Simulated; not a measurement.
Reactions of BH$_{9}$O$_{3}$Si$_{3}$, SMILES `[SiH3]OB(O[SiH3])O[SiH3]`.

Gas-phase electronic energies from the program, PBE0-D4/def2-TZVP geometries. CCSD(T)/CBS adds triple-zeta CCSD(T) − MP2 to the extrapolated MP2 energy (def2 sets, frozen cores). This one scheme is used for every species, atoms too. No spin–orbit coupling; open shells (•) take unrestricted orbitals. Spin–orbit coupling would lower the free atoms: a little for B, O, Si. Elements past krypton have def2 core potentials. For Br, Hf, Se outer-core shells are correlated without core-valence functions, so the limit isn't a true one: a few kJ/mol of doubt a bond, and 10 to 20 or more in all where bonds break to atoms. Scalar relativity is left out up to krypton. Each species was taken in one conformer, which may not be the lowest.

Problem. Order these by ΔE at CCSD(T)/CBS, lowest first. (Estimate.)
A. `[SiH3]OB(O[SiH3])O[SiH3]` + `NB[SeH]` → `[SiH3]NB[SeH]` + `OB(O[SiH3])O[SiH3]`
B. `[SiH3]OB(O[SiH3])O[SiH3]` → B• + 9 H• + 3 O• + 3 Si•
C. `[SiH3]OB(O[SiH3])O[SiH3]` + `OC(O)(O)F` → `OC(O)(F)O[SiH3]` + `OB(O[SiH3])O[SiH3]`
D. `[SiH3]OB(O[SiH3])O[SiH3]` + `C[Si](O)(O)Br` → `C[Si](O)(Br)O[SiH3]` + `OB(O[SiH3])O[SiH3]`
E. `[SiH3]OB(O[SiH3])O[SiH3]` + `C[O][Hf]([NH2])([OH])[OH]` → `C[O][Hf]([NH2])([OH])[O][SiH3]` + `OB(O[SiH3])O[SiH3]`
F. `[SiH3]OB(O[SiH3])O[SiH3]` + `BNCC` → `BN([SiH3])CC` + `OB(O[SiH3])O[SiH3]`
G. `[SiH3]OB(O[SiH3])O[SiH3]` + H₂ → `[SiH3]OBO[SiH3]` + `O[SiH3]`
H. `[SiH3]OB(O[SiH3])O[SiH3]` + `C#CS` → `C#CS[SiH3]` + `OB(O[SiH3])O[SiH3]`

Solution. E (-15.8 kJ/mol), D (-3.1 kJ/mol), C (+16.7 kJ/mol), H (+43.0 kJ/mol), A (+59.4 kJ/mol), F (+67.9 kJ/mol), G (+112.5 kJ/mol), B (+5988.1 kJ/mol).

Largest T1 diagnostic: 0.015, for `C[O][Hf]([NH2])([OH])[OH]`.

Wall times of runs on species here (2 to 16 atoms): PBE0-D4/def2-TZVP relaxation (17 runs), 0.15 s to 2.1 min each on 2 to 4 threads, plus one NVIDIA H100 GPU for 6 of the runs; PBE0-D4/def2-TZVP vibrational analysis (13 runs), 0.15 s to 7.2 min each on 2 to 4 threads, plus one NVIDIA H100 GPU for 4 of the runs. They ran on various AMD EPYC, Arm Neoverse and Intel Xeon processors (where recorded). Some hosts and some GPUs were shared with other jobs. The program was a development build.
